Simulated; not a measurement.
Ionisation ladder of cadmium, from Cd22+ to Cd43+. Each ion is in the ground configuration listed by NIST, and IE = E(next ion) - E(this ion). Method: non-relativistic Kohn-Sham, LDA (Slater exchange, Perdew-Wang correlation), spin-unpolarised, spherical densities, point nucleus; relativity is left out, which matters for an element this heavy; computed with a radial shooting solver on a logarithmic mesh with Libxc functionals.

species,configuration,"IE, Delta-SCF (eV)",-e(HOMO) (eV),HOMO,<r> HOMO (bohr),"IE, NIST (eV)",kind,error (eV)
Cd22+,[Ar] 3d8,1105.9,1071.1,3d,0.315,1095,theory,+10.9
Cd23+,[Ar] 3d7,1176.5,1141.0,3d,0.311,1167,theory,+9.5
Cd24+,[Ar] 3d6,1248.7,1212.3,3d,0.306,1237,theory,+11.7
Cd25+,[Ar] 3d5,1322.3,1285.2,3d,0.302,1320,theory,+2.3
Cd26+,[Ar] 3d4,1397.5,1359.6,3d,0.298,1401,theory,-3.5
Cd27+,[Ar] 3d3,1474.1,1435.5,3d,0.294,1477,theory,-2.9
Cd28+,[Ar] 3d2,1552.1,1512.8,3d,0.290,1558,theory,-5.9
Cd29+,[Ar] 3d1,1631.5,1591.6,3d,0.287,1635,theory,-3.5
Cd30+,[Ar],1848.2,1812.6,3p,0.322,1852,semi-emp.,-3.8
Cd31+,[Ne] 3s2 3p5,1919.8,1883.9,3p,0.319,1918,semi-emp.,+1.9
Cd32+,[Ne] 3s2 3p4,1992.1,1955.8,3p,0.317,1998,semi-emp.,-5.9
Cd33+,[Ne] 3s2 3p3,2064.9,2028.4,3p,0.314,2091,semi-emp.,-26.1
Cd34+,[Ne] 3s2 3p2,2138.1,2101.4,3p,0.312,2195,semi-emp.,-56.9
Cd35+,[Ne] 3s2 3p1,2211.5,2174.8,3p,0.309,2250,semi-emp.,-38.5
Cd36+,[Ne] 3s2,2359.6,2325.3,3s,0.323,2427,semi-emp.,-67.4
Cd37+,[Ne] 3s1,2425.9,2393.7,3s,0.321,2498.6,semi-emp.,-72.7
Cd38+,[Ne],5819.0,5718.0,2p,0.115,5839,semi-emp.,-20.0
Cd39+,[He] 2s2 2p5,6022.3,5920.3,2p,0.114,6039,semi-emp.,-16.7
Cd40+,[He] 2s2 2p4,6227.6,6124.7,2p,0.113,6257,semi-emp.,-29.4
Cd41+,[He] 2s2 2p3,6434.6,6330.9,2p,0.112,6460,semi-emp.,-25.4
Cd42+,[He] 2s2 2p2,6642.6,6538.4,2p,0.111,6869,semi-emp.,-226.4
Cd43+,[He] 2s2 2p1,6850.8,6746.8,2p,0.110,7109,semi-emp.,-258.2

Reference values: NIST Atomic Spectra Database (exp. = measured, semi-emp. = semi-empirical, theory = theoretical value adopted there). The ionisation energy per charge of the ion left behind rises most, in proportion, at Cd38+ ([Ne]), from 63.840 to 149.20 eV. Against the entries that are not theoretical the mean signed error is -1.4 % and the largest -3.6 %. Relativity is left out here, which matters for elements this heavy. Spin polarisation and multiplet splitting are left out, so open shells lie too high by an amount that depends on their filling.

Beside tabulated values, note that spin-unpolarised runs miss the spin-polarisation part of the exchange energy of open shells.

Time and hardware: 23 timed runs behind this needed 0.02 to 0.07 s of wall time each (median 0.05 s), on one thread (processor not recorded).
